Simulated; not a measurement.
The numbers below are computed, except where a source is named.
Species: At II. Configuration: [Xe] 4f14 5d8 6s2 6p6 (not the ground configuration). Level of theory: scalar-relativistic Kohn-Sham, PBE, spin-polarised, spherical densities, finite nucleus; open shells are filled with parallel spins first (spin-orbit coupling, left out, can overturn this in heavy ions); Fermi nuclear charge, rms radius 5.5391 fm (a radial shooting solver on a logarithmic mesh with Libxc functionals).

Normalised radial functions P(r) = r R(r), r in bohr:

```
   r/bohr * 6p up (the largest magnitude, 0.703, reaches the edge; | marks zero)
0.0007923                             *
  0.00125                             *
 0.001957                             *
 0.003062                             *
 0.004793                             |*
 0.007562                             |*
  0.01184                             | *
  0.01853                             |   *
    0.029                             |    *
  0.04575                             |   *
  0.07161                            *|
   0.1121                      *      |
   0.1754                           * |
   0.2768                             |        *
   0.4332                             |*
    0.678              *              |
    1.061                             |*
    1.674                             |                          *
    2.621                             |                        *
    4.102                             |       *
     6.42                             |*
```

6p up: eigenvalue -17.131 eV, 4 radial nodes at r = 0.0660, 0.189, 0.443, 1.05 bohr, <r> = 2.29 bohr, 90 % of the charge inside 3.34 bohr.

Cost: the calculation behind this took 0.4 s (wall time) on one thread of Arm Neoverse N1. The host was shared with other jobs.
